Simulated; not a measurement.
# Molecular dynamics of CH8Ge2O

Input file:

```yaml
crystal:
  periodic: [false, false, false]
  atoms:
    - { symbol: Ge, position_ang: [-0.063639, -0.077546, -0.015351] }
    - { symbol: H, position_ang: [-0.009997, -0.226243, 1.543231] }
    - { symbol: O, position_ang: [1.630783, 0.124281, -0.659847] }
    - { symbol: H, position_ang: [2.201833, -0.596501, -0.333555] }
    - { symbol: Ge, position_ang: [-1.173137, 1.982002, -0.705115] }
    - { symbol: H, position_ang: [-2.660603, 1.960022, -0.246407] }
    - { symbol: H, position_ang: [-0.488224, 3.230619, -0.086293] }
    - { symbol: H, position_ang: [-1.146604, 2.106845, -2.253864] }
    - { symbol: C, position_ang: [-0.90309, -1.682636, -0.806501] }
    - { symbol: H, position_ang: [-1.943506, -1.787652, -0.437562] }
    - { symbol: H, position_ang: [-0.920838, -1.593844, -1.910216] }
    - { symbol: H, position_ang: [-0.338178, -2.595448, -0.529219] }
basis:
  gaussian: { orbitals: def2-SVP }
hamiltonian:
  xc: revpbe
  dispersion: d4
md:
  timestep: 0.5
  n_steps: 300
  ensemble: nvt_langevin
  temperature: 300.0
  initial_velocities: maxwell_boltzmann
  seed: 787192
  friction: 0.01
```

Command:

```bash
$ dft run input.yaml --threads 4 --pin off --max-ram 5120MiB --backend cpu --events-out ev --progress --plain --runs-dir out
```

It starts from a relaxed structure.

Output, in part (step lines, the closing report, with atoms numbered from 0):

```
md step     0: t =     0.00 fs  T =   275.0 K  F+E_penalty+E_count = -116225.93572207 eV  E_kin = 0.426558 eV  (27 SCF iters)
[... lines left out ...]
Total energy: -116225.41990674 eV, -4271.2054011538 hartree
Atom 0 at     0.060551    -0.282173     0.218760 Å, force    -0.504767     0.338701     0.607015 eV/Å
Atom 1 at     0.247971    -0.061091     1.796708 Å, force     0.129667    -0.295677    -0.440222 eV/Å
Atom 2 at     1.695556    -0.290128    -0.636243 Å, force    -1.230638     1.345531    -0.145898 eV/Å
Atom 3 at     2.145394    -1.098263    -0.430475 Å, force     0.745397    -1.294446     0.350355 eV/Å
Atom 4 at    -1.163327     1.738037    -0.632642 Å, force     1.291085    -0.773066     0.713656 eV/Å
Atom 5 at    -2.508502     1.290738    -1.171943 Å, force    -0.423218     0.002967    -0.465507 eV/Å
Atom 6 at    -1.389751     2.709622     0.570326 Å, force     0.132054     0.056452    -0.336270 eV/Å
Atom 7 at    -0.011216     2.075741    -1.633513 Å, force    -0.528478     0.515113    -0.120124 eV/Å
Atom 8 at    -0.880639    -1.990632    -0.228167 Å, force     2.809992     0.682095    -1.578866 eV/Å
Atom 9 at    -1.509767    -2.449634     0.468085 Å, force    -1.858704    -0.522893     1.508671 eV/Å
Atom 10 at    -1.269518    -1.839558    -1.245147 Å, force    -0.587935    -0.124987    -0.047931 eV/Å
Atom 11 at    -0.056140    -2.731927    -0.361653 Å, force     0.025545     0.070210    -0.044879 eV/Å
Dipole moment:    -0.167693    -0.282094     0.039825 e Å
```

The steps, from the saved trajectory:

| time (fs) | T (K) | potential energy less start (eV) |
| --- | --- | --- |
| 0 | 275 | 0.000 |
| 5 | 173 | 0.194 |
| 10 | 152 | 0.260 |
| 15 | 197 | 0.208 |
| 20 | 176 | 0.253 |
| 25 | 206 | 0.230 |
| 30 | 185 | 0.309 |
| 35 | 256 | 0.248 |
| 40 | 293 | 0.215 |
| 45 | 198 | 0.395 |
| 50 | 312 | 0.281 |
| 55 | 298 | 0.321 |
| 60 | 279 | 0.406 |
| 65 | 230 | 0.434 |
| 70 | 210 | 0.457 |
| 75 | 314 | 0.303 |
| 80 | 292 | 0.365 |
| 85 | 245 | 0.468 |
| 90 | 333 | 0.361 |
| 95 | 324 | 0.297 |
| 100 | 329 | 0.282 |
| 105 | 262 | 0.394 |
| 110 | 210 | 0.419 |
| 115 | 282 | 0.313 |
| 120 | 343 | 0.290 |
| 125 | 285 | 0.423 |
| 130 | 275 | 0.497 |
| 135 | 354 | 0.381 |
| 140 | 371 | 0.342 |
| 145 | 335 | 0.432 |
| 150 | 268 | 0.516 |

All steps were run. A run of 0.15 ps of so small a system gives no equilibrium averages.

The same pairs are bonded in the first frame and the last. Pairs count as bonded within 1.25 times the sum of covalent radii (0.12 Å more for H–H).

Last frame:

```xyz
12
Properties=species:S:1:pos:R:3
Ge 0.061 -0.282 0.219
H 0.248 -0.061 1.797
O 1.696 -0.290 -0.636
H 2.145 -1.098 -0.430
Ge -1.163 1.738 -0.633
H -2.509 1.291 -1.172
H -1.390 2.710 0.570
H -0.011 2.076 -1.633
C -0.881 -1.991 -0.228
H -1.510 -2.450 0.468
H -1.270 -1.840 -1.245
H -0.056 -2.732 -0.362
```

The run took 2.7 min on 4 threads of AMD EPYC 9R45 96-Core Processor (Zen 5), with other jobs on the host, peak memory 0.22 GiB.
